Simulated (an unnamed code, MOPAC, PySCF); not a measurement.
Protons, H atoms and electrons added to or taken from C[SiH3]. Isolated molecules, 0 K electronic values unless said otherwise. Strings in code marks are SMILES.

Quantity: vertical detachment energy (energy after one electron is removed minus that of the parent at the parent's geometry), in eV. The 6-31G* basis has no diffuse functions, which puts anions too high at level 2.

Level 1: frozen-core CCSD(T)/aug-cc-pVTZ // B3LYP-D3(BJ)/def2-TZVPD (unnamed code)
Level 2: minus the HOMO energy of B3LYP/6-31G* // B3LYP-D3(BJ)/def2-TZVPD (PySCF)
Level 3: minus the HOMO energy of PM3 // B3LYP-D3(BJ)/def2-TZVPD (MOPAC)
Level 4: minus the HOMO energy of TPSSh-D3(BJ)/def2-TZVPD // B3LYP-D3(BJ)/def2-TZVPD (PySCF)

```
species                                    level 2  level 3  level 4
-----------------------------------------  -------  -------  -------
`[CH2-][SiH3]` (not the most acidic site)    -1.82     0.61    -1.25
`C[SiH2-]`                                   -1.17     2.46    -0.85
```

Problem. What does level 1 give for each?

Solution. 
- `[CH2-][SiH3]` (not the most acidic site): 1.31
- `C[SiH2-]`: 1.65
